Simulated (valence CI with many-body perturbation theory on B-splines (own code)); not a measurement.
# Level structure of Cm LXV

Computed by configuration interaction combined with many-body perturbation theory (CI+MBPT): four valence electrons over a frozen Dirac-Fock core [Ar] 3d10, a basis of 9 s, 9 p, 8 d, 6 f, 3 g, 1 h functions for each j, with the one-electron correlation potential Σ1, the two-electron term Σ2, the three-electron term Σ3, Breit, model QED; selected CI, second order for the rest, scaled by the run's own slope (own B-spline code, finite nucleus).

The last digits are not significant, and no measured levels were compared; by estimate large intervals hold to a few tenths of a per cent, small ones and those within an open d or f shell to about a per cent.

Levels 1 to 37 of 37, with energies above the lowest level, (4s^2 4p1/2^2) J=0. "Leading %" is the weight of the configuration and term that name the level; weights of strongly mixed levels are sums over their largest components and can fall short, so below about 35 % the name and the second component can differ from the true leading terms, or belong to a minority configuration. In the jj column 3d3/2^4 stands for four electrons in 3d with j = 3/2.

```
No.  Configuration  Term  J  E (Ry)  Leading %      g    Second component                Leading jj
  1        4s2 4p2    3P  0   0.000         68            32 % 4s2 4p2 1S      4s^2 4p1/2^2 (100 %)
  2        4s2 4p2    3P  1  28.479        100  1.492                      4s^2 4p1/2 4p3/2 (100 %)
  3        4s2 4p2    1D  2  28.922         65  1.161     34 % 4s2 4p2 3P  4s^2 4p1/2 4p3/2 (100 %)
  4         4s 4p3   3P°  2  40.198         48  1.513     25 % 4s 4p3 5S°   4s 4p1/2^2 4p3/2 (98 %)
  5         4s 4p3   3D°  1  41.720         31  1.110     29 % 4s 4p3 1P°   4s 4p1/2^2 4p3/2 (94 %)
  6      4s2 4p 4d   3F°  2  45.593         75  0.754  20 % 4s2 4p 4d 1D°   4s^2 4p1/2 4d3/2 (99 %)
  7      4s2 4p 4d   3D°  1  47.661         49  0.843  30 % 4s2 4p 4d 1P°   4s^2 4p1/2 4d3/2 (94 %)
  8      4s2 4p 4d   3P°  2  52.460         47  1.284  34 % 4s2 4p 4d 3D°   4s^2 4p1/2 4d5/2 (98 %)
  9      4s2 4p 4d   3F°  3  52.579         49  1.105  28 % 4s2 4p 4d 1F°   4s^2 4p1/2 4d5/2 (99 %)
 10      4s 4p2 4d    3D  1  57.445         46  0.462   36 % 4s 4p2 4d 5F   4s 4p1/2^2 4d3/2 (99 %)
 11        4s2 4p2    3P  2  57.742         59  1.303     32 % 4s2 4p2 1D       4s^2 4p3/2^2 (92 %)
 12      4s 4p2 4d    3D  2  57.890         26  1.132   15 % 4s 4p2 4d 5F   4s 4p1/2^2 4d3/2 (91 %)
 13        4s2 4p2    1S  0  58.729         67            32 % 4s2 4p2 3P       4s^2 4p3/2^2 (99 %)
 14      4s 4p2 4d    3D  3  64.024         37  1.336   18 % 4s 4p2 4d 5D   4s 4p1/2^2 4d5/2 (98 %)
 15      4s 4p2 4d    3F  2  64.889         26  1.035   22 % 4s 4p2 4d 1D   4s 4p1/2^2 4d5/2 (98 %)
 16         4s 4p3   3D°  2  68.161         49  1.552     47 % 4s 4p3 5S°   4s 4p1/2 4p3/2^2 (98 %)
 17         4s 4p3   3D°  3  69.149         98  1.320                       4s 4p1/2 4p3/2^2 (98 %)
 18         4s 4p3   3P°  0  69.742         95          4 % 4s2 4p 4d 3P°   4s 4p1/2 4p3/2^2 (95 %)
 19         4s 4p3   3P°  1  70.601         41  1.301     20 % 4s 4p3 3S°   4s 4p1/2 4p3/2^2 (95 %)
 20         4s 4p3   1D°  2  70.715         70  1.083     15 % 4s 4p3 3D°   4s 4p1/2 4p3/2^2 (92 %)
 21      4s2 4p 4f    3G  3  70.799         73  0.816   19 % 4s2 4p 4f 1F   4s^2 4p1/2 4f5/2 (99 %)
 22         4s 4p3   3S°  1  70.880         34  1.338     25 % 4s 4p3 3P°   4s 4p1/2 4p3/2^2 (99 %)
 23      4s2 4p 4f    3F  2  71.481         46  0.877   31 % 4s2 4p 4f 1D   4s^2 4p1/2 4f5/2 (99 %)
 24      4s2 4p 4f    3D  3  73.013         52  1.195   30 % 4s2 4p 4f 3F   4s^2 4p1/2 4f7/2 (98 %)
 25      4s2 4p 4f    3G  4  73.045         42  1.077   31 % 4s2 4p 4f 1G   4s^2 4p1/2 4f7/2 (99 %)
 26      4s2 4p 4d   3D°  2  75.822         49  1.051  20 % 4s2 4p 4d 1D°   4s^2 4p3/2 4d3/2 (91 %)
 27      4s2 4p 4d   3F°  3  75.975         49  1.077  37 % 4s2 4p 4d 1F°   4s^2 4p3/2 4d3/2 (97 %)
 28      4s2 4p 4d   3P°  0  76.024         95             4 % 4s 4p3 3P°   4s^2 4p3/2 4d3/2 (95 %)
 29      4s2 4p 4d   3P°  1  76.031         54  1.094  36 % 4s2 4p 4d 3D°   4s^2 4p3/2 4d3/2 (95 %)
 30      4s2 4p 4d   3F°  4  80.517         99  1.241                       4s^2 4p3/2 4d5/2 (99 %)
 31      4s2 4p 4d   3P°  2  81.117         44  1.224  42 % 4s2 4p 4d 1D°   4s^2 4p3/2 4d5/2 (98 %)
 32            4p4    3P  2  82.331         59  1.305         29 % 4p4 1D    4p1/2^2 4p3/2^2 (87 %)
 33      4s2 4p 4d   3D°  3  82.332         63  1.208  33 % 4s2 4p 4d 1F°   4s^2 4p3/2 4d5/2 (96 %)
 34      4s2 4p 4d   1P°  1  82.712         62  1.070  25 % 4s2 4p 4d 3P°   4s^2 4p3/2 4d5/2 (98 %)
 35      4s 4p2 4f   3F°  2  82.742         45  0.642  33 % 4s 4p2 4f 5G°   4s 4p1/2^2 4f5/2 (99 %)
 36      4s 4p2 4f   3F°  3  82.894         29  1.060  14 % 4s 4p2 4f 5G°   4s 4p1/2^2 4f5/2 (96 %)
 37            4p4    1S  0  83.218         56                30 % 4p4 3P    4p1/2^2 4p3/2^2 (86 %)
```

Where two levels of one J and parity lie close, their mixing, g and order are uncertain.

The ionisation energy to 4s2 4p 2P°_1/2 of the next ion comes out as 4793.3 eV (NIST: 4791 ± 24 eV (theoretical)). All 37 levels together are meant to be complete up to 84.361 Ry.

The run behind this took 40 s (wall time) on one thread of Arm Neoverse V2. The host was shared, so the time is rough.
